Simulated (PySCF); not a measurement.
Several molecules and their computed UV-vis stick spectra, shuffled. Method used: TDDFT PBE0/def2-SVPD, vertical, gas phase, core orbitals frozen in the response (PySCF). Geometries: GFN2-xTB; one conformer of each isolated species. Triplets are in the Tamm–Dancoff approximation. Ions are computed without counter-ions or solvent.

A. `C=C(C)CC(C)C`
B. `C1=C[PH2+]C=CC1`
C. `C[P@@H+]1CC=C(F)C1`
D. `CC[P@@H](=O)C[SiH3]`
E. `c1oc(pc1C)C=O`

Lowest singlet levels (six at most, fewer where fewer were computed) with oscillator strengths:

1. 3.32 eV (f 0.001); 4.35 eV (f 0.246); 4.77 eV (f 0.034); 4.87 eV (f 0.010); 6.09 eV (f 0.000); 6.47 eV (f 0.118); T1 2.50 eV
2. 6.69 eV (f 0.017); 7.03 eV (f 0.284); 7.42 eV (f 0.027); 7.49 eV (f 0.008); 7.88 eV (f 0.003); 8.03 eV (f 0.069); T1 4.38 eV
3. 6.04 eV (f 0.003); 6.44 eV (f 0.002); 6.52 eV (f 0.016); 7.24 eV (f 0.084); 7.46 eV (f 0.110); 7.69 eV (f 0.006); T1 4.43 eV
4. 6.01 eV (f 0.008); 6.26 eV (f 0.051); 6.82 eV (f 0.017); 7.04 eV (f 0.000); 7.06 eV (f 0.000); 7.21 eV (f 0.000); T1 4.26 eV
5. 6.91 eV (f 0.009); 6.95 eV (f 0.003); 7.06 eV (f 0.007); 7.17 eV (f 0.017); 7.45 eV (f 0.003); 7.53 eV (f 0.009); T1 6.63 eV

Problem. Which spectrum belongs to which structure?

Solution. 1 = E, 2 = A, 3 = C, 4 = B, 5 = D.
- A: S1 at 6.69 eV, HOMO→LUMO+1 (78%), HOMO→LUMO (15%); Löwdin shares by element: HOMO carbon 80% or more (atoms not listed hold the other 20%); LUMO carbon 55% or more, hydrogen 13% or more (atoms not listed hold the other 32%); HOMO -7.06 and LUMO 0.46 eV.
- B: S1 at 6.01 eV, HOMO→LUMO (96%); Löwdin shares by element: HOMO carbon 62% or more (atoms not listed hold the other 38%); LUMO carbon 73% or more (atoms not listed hold the other 27%); HOMO -12.77 and LUMO -5.63 eV; point group C2v, 3 of its 6 listed states under f = 0.0005.
- C: S1 at 6.04 eV, HOMO→LUMO (94%); Löwdin shares by element: HOMO carbon 71% or more, fluorine 13% (atoms not listed hold the other 16%); LUMO phosphorus 36%, carbon 21% or more, hydrogen 10% or more (atoms not listed hold the other 34%); HOMO -11.86 and LUMO -4.59 eV.
- D: S1 at 6.91 eV, HOMO→LUMO (93%); Löwdin shares by element: HOMO oxygen 57%, carbon 17% or more, phosphorus 14%; LUMO carbon 23% or more, silicon 20%, hydrogen 9% or more (atoms not listed hold the other 49%); HOMO -7.67 and LUMO 0.27 eV.
- E: S1 at 3.32 eV, HOMO-1→LUMO (97%); Löwdin shares by element: HOMO carbon 46% or more, phosphorus 18%, oxygen 13% or more (atoms not listed hold the other 23%); LUMO carbon 31% or more, phosphorus 27%, oxygen 17% or more (atoms not listed hold the other 25%); HOMO -7.33 and LUMO -2.54 eV; point group Cs, 1 of its 6 listed states under f = 0.0005.
B and C have S1 within 0.04 eV of each other; their strongest listed levels stand at 6.26 eV (f 0.051) and 7.46 eV (f 0.110).

Time and hardware: 5 timed runs behind this (TDDFT PBE0/def2-SVPD; inputs of 13 to 21 atoms) took 27 to 87 s of wall time each (median 63 s), on one thread of various Arm Neoverse and Intel Xeon processors (where recorded). Some hosts were shared with other jobs.
